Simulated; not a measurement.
Ideal-gas functions of CHBClFOS, SMILES `FC1(S)OB1Cl` at 600 K and 1 bar, from a frequency run at PBE0-D4/def2-TZVP.

Molar mass 126.35 g/mol, point group C1 (symmetry number 1), electronic degeneracy 1, moments of inertia 109.833, 403.11, 450.829 u Å². Harmonic wavenumbers (cm⁻¹, unscaled): 102, 129, 216, 309, 397, 467, 515, 555, 667, 887, 956, 1070, 1242, 1573, 2715.

Use S(trans) = R[1.5 ln M + 2.5 ln T − 1.1517]; rotational temperatures θ = 24.2544 K / I; S(rot) = R[ln(√π/σ · √(T³/θAθBθC)) + 1.5]; for each mode x = 1.438777 ν̃/T, S = R[x/(eˣ − 1) − ln(1 − e⁻ˣ)] and H = RT x/(eˣ − 1); 1 cm⁻¹ = 0.0119627 kJ/mol; R = 8.31446 J/(mol·K).

By hand: the entropy, in J/(mol·K).

Translation 183.7. Rotation: θ = 0.2208, 0.0602, 0.0538 K, giving 127.1. Vibration, mode by mode: 20.04, 18.10, 13.88, 10.99, 9.03, 7.79, 7.07, 6.53, 5.24, 3.45, 3.03, 2.44, 1.76, 0.93, 0.09, in all 110.4. Electronic 0.0. Sum 421.2 J/(mol·K).

By hand: H − E and G − E in kJ/mol, counted from the electronic energy.

Zero-point energy ½ × 11800 × 0.0119627 = 70.6; thermal vibration 33.5; translation, rotation and pV give 4 RT = 20.0. H − E = 124.1 kJ/mol, and G − E = 124.1 − 600 × 421.2/1000 = -128.6 kJ/mol.

Vibration gives 26 % of the entropy, 38.1 J/(mol·K) of it from the modes under 150 cm⁻¹: soft modes count most, and the harmonic formula is weakest for them. The sum counts one conformer and one mirror image; others add a mixing term.

Wall-clock times of runs on this molecule (7 atoms): PBE0-D4/def2-TZVP relaxation, 2.8 min; PBE0-D4/def2-TZVP vibrational analysis, 6.5 min. They ran on 4 threads (processor not recorded). The program was a development build.
